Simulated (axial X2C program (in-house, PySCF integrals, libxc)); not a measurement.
## Which molecule has these constants?

Computed with an axial X2C code built on PySCF integrals, spin-free (one-electron X2C) or two-component (2c: spin–orbit coupling with atomic mean-field Coulomb and Gaunt terms, which also bring small scalar terms), in Dyall basis sets with cores contracted in-house; open shells are unrestricted.

A two-component PBE0 calculation in a Dyall 3-zeta basis gave Re = 1.660 Å, ωe = 1079.8 cm⁻¹, De = 6.31 eV, Ω = 3.

Question: Which molecule is it?
A. AtC⁺
B. OsC⁺
C. AuC⁺
D. BaC⁺
E. IrC⁺

Answer: E. The others have AuC⁺ 1.783 Å and 817.9 cm⁻¹ (Ω = 0); AtC⁺ 2.022 Å and 725.0 cm⁻¹ (Ω = 0); BaC⁺ 2.401 Å and 486.6 cm⁻¹ (Ω = 3/2); OsC⁺ 1.676 Å and 1042.2 cm⁻¹ (Ω = 3/2).

Each entry is the lowest single determinant of a limited PBE0 search at one distance. De goes to single-determinant-based atoms at the same level (for ions the charge split of lowest energy) and is withheld (n/a) where an atom does not fit its ground term or J level. Main or longest-lived isotopes. One determinant is a doubtful description, or other states lie close, for IrC⁺, BaC⁺, OsC⁺; these need not be ground states, and all values refer to the states named. With several unpaired electrons the Ω given is that of one determinant, not necessarily of the lowest component. Some light 2c atoms are not at their ground J level, so De misses part of their lowering (0.04 eV or less). The functionals have no current term, which raises determinants with orbital currents.

Time and hardware: 5 timed runs behind this (inputs of 2 atoms) needed 5.1 to 12 s of wall time each (median 6.4 s), on one thread of Arm Neoverse V1 or Intel Xeon Platinum 8488C (Sapphire Rapids), where recorded. Some hosts were shared, so the times are rough.
